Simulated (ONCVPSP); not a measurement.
**Building the ONCV potential for iridium (BLYP, fully relativistic).**

| Item | Value |
| --- | --- |
| Element | iridium (Ir) |
| Generator | ONCVPSP 4.0.1 |
| Type | optimised norm-conserving Vanderbilt (ONCV) |
| Functional | BLYP |
| Relativity | fully relativistic |
| Frozen core | [Kr] 4d10 4f14 |
| Valence charge | 17 |
| Reference configuration | 5s2 5p6 5d7 6s2 |
| Partial waves | 5s+6s: rc 1.25 bohr, ncon 3, nbas 8, qcut 11.8 1/bohr, 2 projectors; 5p: rc 1.80 bohr, ncon 3, nbas 5, qcut 8.1 1/bohr, 2 projectors, debl 1.5 Ha; 5d: rc 2.20 bohr, ncon 4, nbas 9, qcut 6.6 1/bohr, 2 projectors, debl 0.9 Ha |
| Local potential | polynomial inside 0.90 bohr (lpopt 3, dvloc0 0 Ha) |
| Core correction | none |

Open shells are filled in proportion to 2j + 1.

All-electron outer shells of the reference configuration (BLYP, scalar-relativistic, ld1.x):

| shell | level (eV) | outermost node (bohr) | outermost maximum (bohr) |
| --- | --- | --- | --- |
| 5s | -97.89 | 0.50 | 0.89 |
| 4f | -62.00 | – | 0.39 |
| 5p | -54.55 | 0.54 | 1.01 |
| 5d | -7.00 | 0.59 | 1.31 |
| 6s | -6.26 | 1.17 | 2.38 |

**Question.** Is a potential produced?

**Answer.** No. ONCVPSP 4.0.1 stopped with "test_data: must have ncon+3 <= nbas <= ncon+5, l= 1": the input breaks a rule of the program on the basis size: nbas must lie between ncon + 3 and ncon + 5.

Run time: the ONCVPSP run behind this lasted 0.01 s of wall time on one thread (processor not recorded).
